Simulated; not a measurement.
Ionisation of the actinium ion Ac2+, [Rn] 7s1, to [Rn] as the strength of local exchange is varied. Method: scalar-relativistic Kohn-Sham, Slater X-alpha exchange (alpha = 2/3 is LDA exchange), no correlation, spin-polarised, spherical densities, point nucleus; open shells are filled with parallel spins first (spin-orbit coupling, left out, can overturn this in heavy ions); computed with a radial shooting solver on a logarithmic mesh with Libxc functionals.

alpha  E(Ac2+) (hartree)  exchange (hartree)  IE (eV)  -e of the level emptied (eV)  <r> of it (bohr)
0.565        -25616.1160           -356.8000   16.455                   13.785 (7s)             3.809
0.624        -25653.6780           -394.6268   16.865                   14.217 (7s)             3.762
0.667        -25681.0879           -422.2631   17.168                   14.536 (7s)             3.728
0.784        -25755.8140           -497.7482   18.003                   15.420 (7s)             3.640
0.799        -25765.4097           -507.4562   18.112                   15.535 (7s)             3.629
0.829        -25784.6116           -526.8932   18.330                   15.766 (7s)             3.608
0.859        -25803.8276           -546.3579   18.549                   15.999 (7s)             3.586
0.913        -25838.4515           -581.4642   18.946                   16.422 (7s)             3.549

NIST Atomic Spectra Database: 17.44 eV (semi-empirical). The Delta-SCF value meets it near alpha = 0.70.

Timing: 16 timed runs behind this took 0.3 to 0.33 s of wall time each (median 0.32 s), on one thread (processor not recorded).
